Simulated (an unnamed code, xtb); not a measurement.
GFN2-xTB against PBE0-D3(BJ) for C4H7F (SMILES C/C=C(/C)F), multiplicity 1. Each level is taken at its own relaxed geometries (xtb for GFN2-xTB; the unnamed code for the rest; where no basis is named, def2-TZVP; DFT functionals carry a dispersion term only where D3 is named).

The structure compared is the lowest at PBE0-D3(BJ) among those that both levels reach and that pass the checks made (modes over 15 cm⁻¹, clear bonding, no singlet with degenerate open orbitals and, where defined, T1 under 0.022 for singlets or 0.03 for open shells and <S²> within 0.1 of the pure value). Its geometry at PBE0-D3(BJ):

```xyz
12

C      1.6298     0.5323     0.9383
C      0.2481     0.0575     0.6518
C     -0.2856    -0.0752    -0.5528
C     -1.6449    -0.5389    -0.9116
F      0.4450     0.2337    -1.6479
H      1.6142     1.4312     1.5620
H      2.1986    -0.2244     1.4870
H      2.1692     0.7643     0.0205
H     -0.3898    -0.2067     1.4882
H     -2.1784     0.2345    -1.4715
H     -2.2148    -0.7817    -0.0156
H     -1.5914    -1.4266    -1.5483
```
Charge 0, spin multiplicity 1.

```tsv
quantity	GFN2-xTB	PBE0-D3(BJ)	GFN2-xTB − PBE0-D3(BJ)
Cs saddle (mode on H atoms) above the Cs minimum (kcal/mol)	0.9	2.5	-1.6
shortest C–C bond (Å)	1.323	1.324	-0.001
longest C–C bond (Å)	1.493	1.489	+0.004
mean C–H bond (Å)	1.087	1.091	-0.004
mean F–C bond (Å)	1.361	1.352	+0.009
highest mode (cm⁻¹)	3093	3196	-103
harmonic zero-point energy (kcal/mol)	61.67	63.13	-1.46
```

Energy differences are electronic, without zero-point terms. The ab initio and DFT runs are restricted. Only some starts were tried; other isomers or loose complexes may lie lower. Modes are matched by rank, not by symmetry. 

PBE0-D3(BJ) is itself an approximate functional, so these are differences between two approximations. Differences are taken before rounding.
Bonds are judged by distance (1.2 times the sum of covalent radii, 1.32 for bridging hydrogen, 1.5 where pieces are held stiffly; atoms across a flat four-ring of two O, N, S or halogen bridges, and doubly bridged s-block atoms, are not joined).
